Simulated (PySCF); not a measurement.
C3H12AsIn, charge +1, doublet, at a GFN2-xTB geometry (such geometries of metal compounds can be far from the true shape) (a state made from the parent by changing its charge; the spin is typed, not shown lowest) (all electrons, no relativity), with bond 4-2 at 2.0 times its length; B3LYP/3-21G in PySCF.

PySCF was given this input:
```python
from pyscf import gto, scf, dft

mol = gto.Mole()
mol.atom = '''
    In   -0.017698    0.367594    0.897751
    C     2.187991    1.169773    0.701225
    H     2.762106    0.423791    1.239998
    H     2.267186    3.132330    1.622250
    H     2.396088    1.186122   -0.364088
    C    -0.985821   -1.250846    2.094302
    H    -1.956853   -1.468558    1.649326
    H    -1.108155   -0.916132    3.123500
    H    -0.342769   -2.130235    2.057625
    C    -0.683938    2.395367   -0.096893
    H    -0.511777    3.179738    0.632334
    H    -1.737406    2.223779   -0.292083
    H    -0.091215    2.511458   -0.998829
    As   -0.103554   -1.052525   -1.838750
    H     0.554745   -2.352965   -2.132010
    H     0.363863   -0.469211   -3.128252
    H    -1.381137   -1.503349   -2.452116
'''
mol.basis = '3-21g'
mol.charge = 1
mol.spin = 1
mol.verbose = 4
mol.build()

mf = dft.UKS(mol)
mf.xc = 'b3lyp'
mf.diis = False
mf.max_cycle = 100
mf.kernel()
```

Output, abridged:

```
PySCF version 2.14.0

[INPUT] verbose = 4
[INPUT] num. atoms = 17
[INPUT] num. electrons = 111
[INPUT] charge = 1
[INPUT] spin (= nelec alpha-beta = 2S) = 1
[INPUT] symmetry False subgroup None
[INPUT] Mole.unit = angstrom
[INPUT] Symbol           X                Y                Z      unit          X                Y                Z       unit  Magmom
[...]
nuclear repulsion = 797.410740124789
number of shells = 62
number of NR pGTOs = 216
number of NR cGTOs = 104
basis = 3-21g
ecp = {}

******** <class 'pyscf.dft.uks.UKS'> ********
method = UKS
initial guess = minao
damping factor = 0
level_shift factor = 0
DIIS disabled
SCF conv_tol = 1e-09
SCF conv_tol_grad = None
SCF max_cycles = 100
direct_scf = True
direct_scf_tol = 1e-13
number electrons alpha = 56  beta = 55
XC library pyscf.dft.libxc version 7.1.2
    S. Lehtola, C. Steigemann, M. J. T. Oliveira, and M. A. L. Marques,  SoftwareX 7, 1–5 (2018)
XC functionals = b3lyp
    P. J. Stephens, F. J. Devlin, C. F. Chabalowski, and M. J. Frisch,  J. Phys. Chem. 98, 11623 (1994)
radial grids:
    Treutler-Ahlrichs [JCP 102, 346 (1995); DOI:10.1063/1.469408] (M4) radial grids

becke partition: Becke, JCP 88, 2547 (1988); DOI:10.1063/1.454033
pruning grids: <function nwchem_prune>
grids dens level: 3
symmetrized grids: False
atomic radii adjust function: <function treutler_atomic_radii_adjust>
small_rho_cutoff = 0
Set gradient conv threshold to 3.16228e-05
tot grids = 202352
init E= -8048.99869366915

cycle= 1 E= -8062.74117285073  delta_E= -13.7  |g|= 0.301  |ddm|= 2.37
cycle= 2 E= -8062.62508419181  delta_E= 0.116  |g|= 0.483  |ddm|= 1.03
cycle= 3 E= -8062.31086631144  delta_E= 0.314  |g|= 0.836  |ddm|= 1.47
cycle= 4 E= -8060.75450907911  delta_E= 1.56  |g|= 1.39  |ddm|= 2.34
cycle= 5 E= -8051.73031191167  delta_E= 9.02  |g|= 3.15  |ddm|= 6.64

cycle= 6 E= -8000.5803230068  delta_E= 51.1  |g|= 5.22  |ddm|= 18.9
cycle= 7 E= -7996.7188063032  delta_E= 3.86  |g|= 6.38  |ddm|= 21.8
cycle= 8 E= -8002.43905707813  delta_E= -5.72  |g|= 5.91  |ddm|= 17.2

cycle= 9 E= -7872.98209544758  delta_E=  129  |g|= 8.24  |ddm|= 21.6

cycle= 10 E= -7929.72352975765  delta_E= -56.7  |g|= 6.33  |ddm|= 75.2
cycle= 11 E= -7724.78878999418  delta_E=  205  |g|= 7.52  |ddm|=   77

cycle= 12 E= -7856.16230305557  delta_E= -131  |g|= 7.99  |ddm|= 80.8

cycle= 13 E= -7723.92169848621  delta_E=  132  |g|= 7.44  |ddm|= 81.3

cycle= 14 E= -7854.40742593536  delta_E= -130  |g|= 8.72  |ddm|= 81.5

cycle= 15 E= -7723.90328356976  delta_E=  131  |g|= 7.44  |ddm|= 81.5

cycle= 16 E= -7854.32052271079  delta_E= -130  |g|= 8.76  |ddm|= 81.5

cycle= 17 E= -7723.90200461218  delta_E=  130  |g|= 7.44  |ddm|= 81.5

cycle= 18 E= -7854.31516504659  delta_E= -130  |g|= 8.76  |ddm|= 81.5

cycle= 19 E= -7723.90192077025  delta_E=  130  |g|= 7.44  |ddm|= 81.5

cycle= 20 E= -7854.31482399563  delta_E= -130  |g|= 8.76  |ddm|= 81.5

cycle= 21 E= -7723.90191535395  delta_E=  130  |g|= 7.44  |ddm|= 81.5

cycle= 22 E= -7854.31480216889  delta_E= -130  |g|= 8.76  |ddm|= 81.5

cycle= 23 E= -7723.90191500576  delta_E=  130  |g|= 7.44  |ddm|= 81.5

cycle= 24 E= -7854.31480077018  delta_E= -130  |g|= 8.76  |ddm|= 81.5

cycle= 25 E= -7723.90191498344  delta_E=  130  |g|= 7.44  |ddm|= 81.5

cycle= 26 E= -7854.31480068049  delta_E= -130  |g|= 8.76  |ddm|= 81.5

cycle= 27 E= -7723.90191498198  delta_E=  130  |g|= 7.44  |ddm|= 81.5

cycle= 28 E= -7854.31480067478  delta_E= -130  |g|= 8.76  |ddm|= 81.5

cycle= 29 E= -7723.90191498192  delta_E=  130  |g|= 7.44  |ddm|= 81.5

cycle= 30 E= -7854.31480067445  delta_E= -130  |g|= 8.76  |ddm|= 81.5

cycle= 31 E= -7723.90191498191  delta_E=  130  |g|= 7.44  |ddm|= 81.5

cycle= 32 E= -7854.3148006744  delta_E= -130  |g|= 8.76  |ddm|= 81.5

cycle= 33 E= -7723.9019149819  delta_E=  130  |g|= 7.44  |ddm|= 81.5

cycle= 34 E= -7854.3148006744  delta_E= -130  |g|= 8.76  |ddm|= 81.5

cycle= 35 E= -7723.9019149819  delta_E=  130  |g|= 7.44  |ddm|= 81.5

[...]

cycle= 46 E= -7854.31480067441  delta_E= -130  |g|= 8.76  |ddm|= 81.5

cycle= 47 E= -7723.90191498191  delta_E=  130  |g|= 7.44  |ddm|= 81.5

cycle= 48 E= -7854.31480067439  delta_E= -130  |g|= 8.76  |ddm|= 81.5

cycle= 49 E= -7723.9019149819  delta_E=  130  |g|= 7.44  |ddm|= 81.5

cycle= 50 E= -7854.31480067442  delta_E= -130  |g|= 8.76  |ddm|= 81.5

cycle= 51 E= -7723.9019149819  delta_E=  130  |g|= 7.44  |ddm|= 81.5

cycle= 52 E= -7854.3148006744  delta_E= -130  |g|= 8.76  |ddm|= 81.5

cycle= 53 E= -7723.90191498191  delta_E=  130  |g|= 7.44  |ddm|= 81.5

cycle= 54 E= -7854.31480067439  delta_E= -130  |g|= 8.76  |ddm|= 81.5

cycle= 55 E= -7723.9019149819  delta_E=  130  |g|= 7.44  |ddm|= 81.5

cycle= 56 E= -7854.31480067439  delta_E= -130  |g|= 8.76  |ddm|= 81.5

cycle= 57 E= -7723.90191498192  delta_E=  130  |g|= 7.44  |ddm|= 81.5

cycle= 58 E= -7854.31480067441  delta_E= -130  |g|= 8.76  |ddm|= 81.5

cycle= 59 E= -7723.9019149819  delta_E=  130  |g|= 7.44  |ddm|= 81.5

cycle= 60 E= -7854.31480067441  delta_E= -130  |g|= 8.76  |ddm|= 81.5

cycle= 61 E= -7723.90191498191  delta_E=  130  |g|= 7.44  |ddm|= 81.5

cycle= 62 E= -7854.3148006744  delta_E= -130  |g|= 8.76  |ddm|= 81.5

cycle= 63 E= -7723.90191498191  delta_E=  130  |g|= 7.44  |ddm|= 81.5

cycle= 64 E= -7854.3148006744  delta_E= -130  |g|= 8.76  |ddm|= 81.5

cycle= 65 E= -7723.90191498191  delta_E=  130  |g|= 7.44  |ddm|= 81.5

cycle= 66 E= -7854.3148006744  delta_E= -130  |g|= 8.76  |ddm|= 81.5

cycle= 67 E= -7723.90191498191  delta_E=  130  |g|= 7.44  |ddm|= 81.5

cycle= 68 E= -7854.3148006744  delta_E= -130  |g|= 8.76  |ddm|= 81.5

cycle= 69 E= -7723.90191498191  delta_E=  130  |g|= 7.44  |ddm|= 81.5

cycle= 70 E= -7854.31480067438  delta_E= -130  |g|= 8.76  |ddm|= 81.5

cycle= 71 E= -7723.90191498191  delta_E=  130  |g|= 7.44  |ddm|= 81.5

cycle= 72 E= -7854.3148006744  delta_E= -130  |g|= 8.76  |ddm|= 81.5

cycle= 73 E= -7723.9019149819  delta_E=  130  |g|= 7.44  |ddm|= 81.5

cycle= 74 E= -7854.3148006744  delta_E= -130  |g|= 8.76  |ddm|= 81.5

cycle= 75 E= -7723.90191498191  delta_E=  130  |g|= 7.44  |ddm|= 81.5

cycle= 76 E= -7854.31480067439  delta_E= -130  |g|= 8.76  |ddm|= 81.5

cycle= 77 E= -7723.90191498191  delta_E=  130  |g|= 7.44  |ddm|= 81.5

cycle= 78 E= -7854.3148006744  delta_E= -130  |g|= 8.76  |ddm|= 81.5

cycle= 79 E= -7723.90191498192  delta_E=  130  |g|= 7.44  |ddm|= 81.5

cycle= 80 E= -7854.3148006744  delta_E= -130  |g|= 8.76  |ddm|= 81.5

cycle= 81 E= -7723.9019149819  delta_E=  130  |g|= 7.44  |ddm|= 81.5

cycle= 82 E= -7854.31480067442  delta_E= -130  |g|= 8.76  |ddm|= 81.5

cycle= 83 E= -7723.90191498191  delta_E=  130  |g|= 7.44  |ddm|= 81.5

cycle= 84 E= -7854.31480067439  delta_E= -130  |g|= 8.76  |ddm|= 81.5

cycle= 85 E= -7723.90191498192  delta_E=  130  |g|= 7.44  |ddm|= 81.5

cycle= 86 E= -7854.31480067439  delta_E= -130  |g|= 8.76  |ddm|= 81.5

cycle= 87 E= -7723.90191498191  delta_E=  130  |g|= 7.44  |ddm|= 81.5

cycle= 88 E= -7854.31480067439  delta_E= -130  |g|= 8.76  |ddm|= 81.5

cycle= 89 E= -7723.90191498191  delta_E=  130  |g|= 7.44  |ddm|= 81.5

cycle= 90 E= -7854.3148006744  delta_E= -130  |g|= 8.76  |ddm|= 81.5

cycle= 91 E= -7723.90191498192  delta_E=  130  |g|= 7.44  |ddm|= 81.5

cycle= 92 E= -7854.31480067442  delta_E= -130  |g|= 8.76  |ddm|= 81.5

cycle= 93 E= -7723.90191498189  delta_E=  130  |g|= 7.44  |ddm|= 81.5

cycle= 94 E= -7854.3148006744  delta_E= -130  |g|= 8.76  |ddm|= 81.5

cycle= 95 E= -7723.9019149819  delta_E=  130  |g|= 7.44  |ddm|= 81.5

cycle= 96 E= -7854.3148006744  delta_E= -130  |g|= 8.76  |ddm|= 81.5

cycle= 97 E= -7723.9019149819  delta_E=  130  |g|= 7.44  |ddm|= 81.5

cycle= 98 E= -7854.3148006744  delta_E= -130  |g|= 8.76  |ddm|= 81.5

cycle= 99 E= -7723.90191498191  delta_E=  130  |g|= 7.44  |ddm|= 81.5

cycle= 100 E= -7854.3148006744  delta_E= -130  |g|= 8.76  |ddm|= 81.5
SCF not converged.
SCF energy = -7854.3148006744 after 100 cycles  <S^2> = 0.75000339  2S+1 = 2.0000034
```

Convergence was not reached.
